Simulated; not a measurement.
Consider the formal exchange of groups at a B–C bond: `CCBO` + `BC` → `CBBO` + `CC`.

Program: an electronic-structure code. Geometries: PBE0-D4/def2-TZVP. ΔE: electronic, gas phase. CCSD(T)/CBS is the MP2 limit (def2-TZVPP, def2-QZVPP) plus CCSD(T) − MP2 in def2-TZVPP, frozen cores. This one scheme is used for every species. Functionals use def2-TZVPP. One conformer a species, not always the lowest.

| level | ΔE (kJ/mol) |
| --- | --- |
| r2SCAN0-D4 | 25.1 |
| HF/CBS(def2) | 29.7 |

Question: What does CCSD(T)/CBS give? (An estimate is asked.)

Answer: the program gave: +26.6 kJ/mol. The listed levels differ from it by -1.5, 3.1 kJ/mol.

Largest T1 diagnostic among the species: 0.013.

Leaving LDA and LC-ωPBE aside and taking each functional with its dispersion term where it has one, the values, not all of them listed here, spread over 11.4 kJ/mol, from PBE-D4 to ωB97M-V. LDA lies +5.3 kJ/mol from PBE without D4. From BLYP to BHLYP (50 % exact exchange), in def2-TZVPP and without D4, ΔE moves by +8.2 kJ/mol.

CCSD(T)/CBS has its own doubt, a few kJ/mol and more with outer-core shells, so smaller differences from it don't rank the levels.

Wall times of runs on species here: CCSD(T)/def2-QZVPP single point (2 runs), 6.5 s to 4.8 min each. They ran on 2 threads (processor not recorded), plus one NVIDIA H100 GPU for one of the runs. Some shared GPUs; development build.
